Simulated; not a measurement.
The structure below was handed to an optimiser as a first guess. [trisilylamine]+ (intended: bonds 9 H–Si, 3 N–Si), torsions set: Si1-N2-Si3-H8 = 60 deg, Si1-N2-Si4-H11 = -60 deg.

```xyz
13

Si     0.2924     1.6531     0.4615
N      0.0293     0.0389    -0.1459
Si    -1.6004    -0.5056    -0.4491
Si     1.3177    -1.1333    -0.0453
H     -0.6696     2.5321    -0.1994
H      0.1017     1.7016     1.9146
H      1.6630     2.0303     0.1235
H     -2.1828     0.3893    -1.4466
H     -1.5179    -1.8726    -0.9583
H     -2.3984    -0.4746     0.7807
H      2.4973    -0.6774    -0.7875
H      1.6489    -1.2999     1.3680
H      0.8189    -2.3824    -0.6159
```
Charge +1, spin multiplicity 2.

Calculation: PBE0/def2-TZVP, unrestricted as run.

After 16 energy evaluations the energy has fallen by 9.50 kcal/mol and the intended bonds are there. The end point (Cs): first-order saddle, 72i cm⁻¹. The set torsions now read 86, -86°. The lowest imaginary mode moves mainly H11, H8, H13, H9, H10.
Pushed off the saddle, the structure relaxes by a further 0.46 kcal/mol and now the bonds are those of the previous point (now against before: another conformation, H–Si–N–Si torsions 0/59° against 27/28/31/32°). The end point (C3h): minimum. The set torsions now read 121, -59°.

Final geometry:
```xyz
13

Si     0.2509     1.6092     0.7921
N      0.0009     0.0000    -0.0004
Si    -1.6709    -0.5474    -0.4304
Si     1.4226    -1.0620    -0.3618
H     -0.3305     2.5680    -0.1767
H     -0.5485     1.5107     2.0360
H      1.7024     1.7590     1.0070
H     -1.5999    -0.7627    -1.8949
H     -1.8237    -1.8169     0.3186
H     -2.5928     0.5254    -0.0126
H      2.2670    -0.2237    -1.2451
H      2.0403    -1.2788     0.9677
H      0.8935    -2.2829    -0.9980
```

At the end point <S²> = 0.76. Bonds are judged by distance (1.2 times the sum of covalent radii, 1.32 for bridging hydrogen, 1.5 where pieces are held stiffly; atoms across a flat four-ring of two O, N, S or halogen bridges, and doubly bridged s-block atoms, are not joined).
